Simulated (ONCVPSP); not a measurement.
# uranium: what ONCVPSP 4.0.1 does with a changed input

Command:

```bash
oncvpspr.x < U.dat > U.out
```

Input:

```
# ATOM AND REFERENCE CONFIGURATION
# atsym  z   nc   nv     iexc    psfile
  U 92.00   13    5  -001012      upf
#
#   n    l    f
    1    0    2.00
    2    0    2.00
    2    1    6.00
    3    0    2.00
    3    1    6.00
    3    2   10.00
    4    0    2.00
    4    1    6.00
    4    2   10.00
    4    3   14.00
    5    0    2.00
    5    1    6.00
    5    2   10.00
    5    3    3.00
    6    0    2.00
    6    1    6.00
    6    2    1.00
    7    0    3.50
#
# PSEUDOPOTENTIAL AND OPTIMIZATION
# lmax
    3
#
#   l,   rc,      ep,       ncon, nbas, qcut
    0    2.20    0.00    4    9    5.10
    1    3.05    0.00    3    6    4.70
    2    3.60    0.00    4    9    5.20
    3    1.45    0.00    4    9   13.50
#
# LOCAL POTENTIAL
# lloc, lpopt,  rc(5),   dvloc0
    4    3    1.40    2.00
#
# VANDERBILT-KLEINMAN-BYLANDER PROJECTORs
# l, nproj, debl
    0    2    0.60
    1    2    0.40
    2    2    1.00
    3    2    1.90
#
# MODEL CORE CHARGE
# icmod, fcfact, rcfact
    0    0.00    0.00
#
# LOG DERIVATIVE ANALYSIS
# epsh1, epsh2, depsh
   -3.00    5.00    0.02
#
# OUTPUT GRID
# rlmax, drl
    6.00    0.01
#
# TEST CONFIGURATIONS
# ncnf
    4
# nvcnf
#   n    l    f
    5
    5    3    3.00
    6    0    2.00
    6    1    6.00
    6    2    1.00
    7    0    1.00
#
    5
    5    3    3.00
    6    0    2.00
    6    1    6.00
    6    2    1.00
    7    0    0.00
#
    5
    5    3    3.00
    6    0    2.00
    6    1    6.00
    6    2    0.00
    7    0    0.00
#
    5
    5    3    2.00
    6    0    2.00
    6    1    6.00
    6    2    0.00
    7    0    0.00
#
```

This is an input that runs to its end, with one change: occupation of the last valence shell set to 3.50. The unchanged file is no sound one. Note: no bound ghost flagged; GHOST(+) flagged for s at 48.6 eV, p3/2 at 69.2 eV.

Problem. How does the run end?

Solution. The program refuses the input: "test_data: reference configuration is negative ion".

```
ONCVPSP  (Optimized Norm-Conservinng Vanderbilt PSeudopotential)
relativistic version 4.0.1

test_data: reference configuration is negative ion
ERROR: test_data found   1 ERROR; stopping
```
